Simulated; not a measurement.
Values are calculated unless marked as measured or tabulated.
All-electron atom: Xe4+ in [Kr] 4d10 5p2 5d2 (not the ground configuration). Level of theory: scalar-relativistic Kohn-Sham, SOGGA, spin-polarised, spherical densities, point nucleus; open shells are filled with parallel spins first (spin-orbit coupling, left out, can overturn this in heavy ions) (a radial shooting solver on a logarithmic mesh with Libxc functionals).

Local quantities along the radius. ELF = 1/(1 + alpha^2) is the electron localisation function; alpha = (tau - tau_W)/tau_unif compares the Pauli kinetic energy density with that of the uniform gas (summed over spins); r v_xc is r times the local exchange-correlation potential of spin up (hartree bohr). tau is taken from the large components.

r (bohr),ELF,alpha,r v_xc
0.001074,0.999,0.02354,-0.08582
0.001432,0.999,0.02380,-0.1004
0.001895,0.999,0.02473,-0.1198
0.002527,0.999,0.02661,-0.1459
0.003371,0.999,0.02986,-0.1789
0.004496,0.999,0.03531,-0.2196
0.005948,0.998,0.04422,-0.2664
0.007934,0.996,0.06044,-0.3210
0.01058,0.992,0.09159,-0.3793
0.01411,0.976,0.1575,-0.4360
0.01867,0.915,0.3047,-0.4822
0.02491,0.697,0.6589,-0.5145
0.03322,0.387,1.259,-0.5370
0.04431,0.341,1.391,-0.5916
0.05862,0.565,0.8770,-0.7167
0.07819,0.745,0.5851,-0.8421
0.1043,0.653,0.7284,-0.8933
0.1391,0.354,1.351,-0.8849
0.184,0.441,1.126,-1.002
0.2455,0.733,0.6038,-1.179
0.3274,0.675,0.6935,-1.152
0.4366,0.207,1.956,-0.9479
0.5777,0.499,1.002,-1.130
0.7706,0.783,0.5265,-1.276
1.028,0.592,0.8301,-1.128
1.371,0.192,2.051,-0.8914
1.814,0.361,1.332,-0.9865
2.419,0.449,1.108,-0.9692
3.226,0.183,2.110,-0.6590
4.303,0.021,6.873,-0.4899
5.694,0.001,41.51,-0.2405

On this mesh the ELF has minima near r = 0.038, 0.16, 0.44, 1.4 bohr, which separate the shells, and maxima near 0.0011 (1.00), 0.078 (0.74), 0.28 (0.76), 0.77 (0.78), 2.1 (0.47).

Timing: the calculation behind this took 0.25 s (wall time) on one thread of Arm Neoverse V2. The host was shared with other jobs.
